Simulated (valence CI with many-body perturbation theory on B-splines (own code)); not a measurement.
# Hyperfine factors and g values of Ra LVIII

Calculated by valence CI with perturbative core correlation (CI+MBPT): three valence electrons over a frozen Dirac-Fock core [Ar] 3d10, radial functions for each j: 11 s, 11 p, 10 d, 8 f, 5 g, 2 h, with the one-electron correlation potential Σ1 (screened to all orders), the two-electron term Σ2, the three-electron term Σ3, Breit, model QED; selected single and double excitations, second order for the rest, scaled by the run's own slope (own B-spline code, finite nucleus).

No measured spectrum was set against this ion. As an estimate, large intervals hold to a few tenths of a per cent, small ones and those within an open d or f shell to about a per cent.

A/g_I is the dipole constant over the nuclear g factor μ/I (μ in nuclear magnetons, uniformly magnetised nucleus), B/Q the quadrupole constant per barn. Both hold the static response of the core; the bare values leave it out. Large factors of s and p1/2 electrons are usually good to 5 to 10 %; those of open d and f shells near neutrality can be off by tens of per cent, and small factors of p3/2, d and f electrons come from cancelling terms and can be off by a factor of two or in sign, in half-filled shells by more. B is blank for J = 1/2, where it vanishes, and for nearly pure S terms. Energies count from the lowest level.

Levels are named by their leading jj configuration (3d3/2^4 stands for four electrons in 3d with j = 3/2), which in mixed levels can hold well under half, so a name can repeat and another be missing. Letters in brackets count levels of one name in rising energy.

| Level | E (eV) | g | A/g_I (MHz) | A/g_I bare | B/Q (MHz/b) | B/Q bare |
| --- | --- | --- | --- | --- | --- | --- |
| (4s^2 4p1/2) J=1/2 | 0.00 | 0.655 | 1430000 | 1400000 |  |  |
| (4s 4p1/2^2) J=1/2 | 135.33 | 2.097 | 4150000 | 4030000 |  |  |
| (4s^2 4p3/2) J=3/2 | 248.37 | 1.326 | 120000 | 116000 | 252000 | 246000 |
| (4s 4p1/2 4p3/2) J=3/2 [a] | 365.62 | 1.636 | 904000 | 879000 | 205000 | 200000 |
| (4s 4p1/2 4p3/2) J=5/2 | 376.81 | 1.340 | 1180000 | 1150000 | 208000 | 202000 |
| (4s 4p1/2 4p3/2) J=3/2 [b] | 391.88 | 1.000 | 58900 | 57000 | 137000 | 133000 |
| (4s 4p1/2 4p3/2) J=1/2 | 394.28 | 1.275 | -1630000 | -1580000 |  |  |
| (4s^2 4d3/2) J=3/2 | 461.30 | 0.805 | 46000 | 46600 | 43600 | 43400 |
| (4s^2 4d5/2) J=5/2 | 510.68 | 1.200 | 40800 | 40900 | 43800 | 43400 |
| (4p1/2^2 4p3/2) J=3/2 | 526.46 | 1.317 | 122000 | 119000 | 238000 | 231000 |
| (4s 4p1/2 4d3/2) J=3/2 [a] | 568.07 | 0.507 | -365000 | -354000 | 48000 | 47400 |
| (4s 4p1/2 4d3/2) J=5/2 | 578.43 | 1.024 | 1130000 | 1100000 | 23100 | 23400 |
| (4s 4p1/2 4d3/2) J=1/2 | 595.06 | 0.412 | -1760000 | -1710000 |  |  |
| (4s 4p1/2 4d3/2) J=3/2 [b] | 597.74 | 1.266 | 1130000 | 1100000 | 31400 | 30900 |
| (4s 4p3/2^2) J=5/2 | 620.96 | 1.438 | 929000 | 903000 | 52100 | 50800 |
| (4s 4p1/2 4d5/2) J=5/2 [a] | 630.04 | 1.361 | 397000 | 388000 | 46100 | 45500 |
| (4s 4p1/2 4d5/2) J=7/2 | 638.11 | 1.239 | 807000 | 786000 | 14900 | 15200 |
| (4s 4p3/2^2) J=1/2 | 642.28 | 1.939 | 4190000 | 4070000 |  |  |
| (4s 4p1/2 4d5/2) J=5/2 [b] | 645.78 | 1.033 | -10600 | -8660 | 52800 | 51900 |
| (4s 4p3/2^2) J=3/2 | 646.42 | 1.195 | -687000 | -669000 | -37200 | -36400 |
| (4s 4p1/2 4d5/2) J=3/2 | 647.95 | 1.110 | -999000 | -969000 | 20000 | 20000 |
| (4p1/2^2 4d3/2) J=3/2 | 724.52 | 0.780 | 60400 | 59100 | 45600 | 45200 |
| (4s^2 4f5/2) J=5/2 | 729.15 | 0.852 | 4180 | 5550 | 17700 | 16200 |
| (4s^2 4f7/2) J=7/2 | 745.34 | 1.139 | 16900 | 17600 | 16400 | 14200 |
| (4p1/2 4p3/2^2) J=3/2 | 770.21 | 1.438 | -137000 | -133000 | 17000 | 16500 |
| (4p1/2 4p3/2^2) J=5/2 | 771.77 | 1.179 | 395000 | 383000 | 15700 | 15300 |
| (4p1/2 4p3/2^2) J=1/2 | 781.67 | 0.657 | 1430000 | 1390000 |  |  |
| (4p1/2^2 4d5/2) J=5/2 | 784.26 | 1.191 | 5010 | 7510 | 38200 | 37800 |
| (4s 4p3/2 4d3/2) J=3/2 [a] | 827.28 | 1.295 | 507000 | 493000 | -4960 | -5320 |
| (4s 4p3/2 4d3/2) J=1/2 [a] | 827.45 | 2.257 | 2050000 | 1990000 |  |  |
| (4s 4p3/2 4d3/2) J=5/2 [a] | 827.67 | 1.240 | 615000 | 599000 | 88500 | 86100 |
| (4s 4p3/2 4d3/2) J=7/2 | 832.77 | 1.236 | 659000 | 641000 | 264000 | 258000 |
| (4s 4p3/2 4d3/2) J=3/2 [b] | 847.58 | 0.979 | 164000 | 160000 | -136000 | -133000 |
| (4s 4p1/2 4f5/2) J=5/2 [a] | 847.99 | 0.713 | -238000 | -230000 | 12500 | 11000 |
| (4s 4p3/2 4d3/2) J=5/2 [b] | 856.08 | 0.950 | -231000 | -224000 | 167000 | 163000 |
| (4s 4p1/2 4f5/2) J=7/2 | 856.12 | 1.000 | 771000 | 750000 | -11200 | -11900 |
| (4s 4p3/2 4d3/2) J=1/2 [b] | 856.12 | 0.583 | 739000 | 721000 |  |  |
| (4s 4p1/2 4f5/2) J=5/2 [b] | 861.94 | 1.056 | 538000 | 524000 | 36000 | 34300 |
| (4s 4p1/2 4f5/2) J=3/2 | 862.75 | 0.640 | -1090000 | -1060000 | -3240 | -3760 |
| (4s 4p3/2 4d5/2) J=9/2 | 865.05 | 1.326 | 518000 | 505000 | 304000 | 297000 |

Cost: the calculation behind this needed 86 s on one thread of Arm Neoverse V2. The host was shared, so the time is rough.
